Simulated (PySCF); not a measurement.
B(H)(Cl)2(MeCN) (C2H4BCl2N), SMILES CC#N.ClBCl (of its parts, which are bonded in the computed structure), neutral, multiplicity 1.

Geometry: B3LYP-D3(BJ)/def2-SVP. The structure was generated by enumeration; whether it is a known compound was not checked.

Computed with TDA-PBE/def2-SVPD in PySCF.

Vertical excitations.  State labels are in the subgroup Cs.

```csv
state,symmetry,energy (eV),λ (nm),f,main pairs
S1,A",3.94,315,0.000,HOMO→LUMO 100 %
S2,A',4.05,306,0.002,"HOMO−1→LUMO 66 %, HOMO→LUMO+1 34 %"
S3,A',4.08,304,0.009,"HOMO→LUMO+1 65 %, HOMO−1→LUMO 33 %"
S4,A",4.09,303,0.002,HOMO−1→LUMO+1 100 %
S5,A",4.42,281,0.001,HOMO−2→LUMO+1 99 %
S6,A',4.47,277,0.026,HOMO−2→LUMO 92 %
S7,A',4.81,258,0.033,HOMO−3→LUMO+1 93 %
S8,A",4.83,257,0.025,HOMO−3→LUMO 97 %
S9,A',5.24,237,0.007,HOMO→LUMO+2 99 %
S10,A",5.34,232,0.002,HOMO−1→LUMO+2 100 %
T1,A",3.86,321,0,HOMO→LUMO 100 %
T2,A',3.89,319,0,HOMO→LUMO+1 99 %
T3,A',3.97,313,0,HOMO−1→LUMO 98 %
T4,A",4.04,307,0,HOMO−1→LUMO+1 100 %
```
Triplets are in the Tamm–Dancoff approximation.
